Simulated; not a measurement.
Results of a calculation; reference values are marked as such.
Th28+, 62 electrons, occupied as [Kr] 4d10 4f14 5s2. Level of theory: Dirac Kohn-Sham, relativistic LDA (MacDonald-Vosko exchange, VWN5 correlation), spin-unpolarised, spherical densities, finite nucleus; Fermi nuclear charge, rms radius 5.7848 fm (a radial shooting solver on a logarithmic mesh with Libxc functionals).

Unscreened Slater integrals over Kohn-Sham orbitals (cm^-1). Large and small components are both included.

| integral | value |
|---|---|
| F0(5s1/2,5s1/2) | 306550 |
| F0(5s1/2,4f7/2) | 366530 |
| G3(5s1/2,4f7/2) | 43759 |
| F0(5s1/2,4f5/2) | 367520 |
| G3(5s1/2,4f5/2) | 42830 |
| F0(5s1/2,4d5/2) | 364870 |
| G2(5s1/2,4d5/2) | 44446 |
| F0(4f7/2,4f7/2) | 555330 |
| F2(4f7/2,4f7/2) | 288560 |
| F4(4f7/2,4f7/2) | 186840 |
| F6(4f7/2,4f7/2) | 136210 |
| F0(4f7/2,4f5/2) | 559000 |
| F2(4f7/2,4f5/2) | 290030 |
| F4(4f7/2,4f5/2) | 187700 |
| G2(4f7/2,4f5/2) | 287500 |
| G4(4f7/2,4f5/2) | 186140 |
| G6(4f7/2,4f5/2) | 135690 |
| F0(4f7/2,4d5/2) | 540980 |
| F2(4f7/2,4d5/2) | 269510 |
| F4(4f7/2,4d5/2) | 174790 |
| G1(4f7/2,4d5/2) | 291720 |
| G3(4f7/2,4d5/2) | 195320 |
| G5(4f7/2,4d5/2) | 141700 |
| F0(4f5/2,4f5/2) | 562770 |
| F2(4f5/2,4f5/2) | 291630 |
| F4(4f5/2,4f5/2) | 188650 |
| F0(4f5/2,4d5/2) | 544270 |
| F2(4f5/2,4d5/2) | 269880 |
| F4(4f5/2,4d5/2) | 174640 |
| G1(4f5/2,4d5/2) | 289390 |
| G3(4f5/2,4d5/2) | 193890 |
| G5(4f5/2,4d5/2) | 140690 |
| F0(4d5/2,4d5/2) | 535180 |
| F2(4d5/2,4d5/2) | 272830 |
| F4(4d5/2,4d5/2) | 184340 |

Timing: the run behind this took 0.13 s of wall time on one thread (processor not recorded).
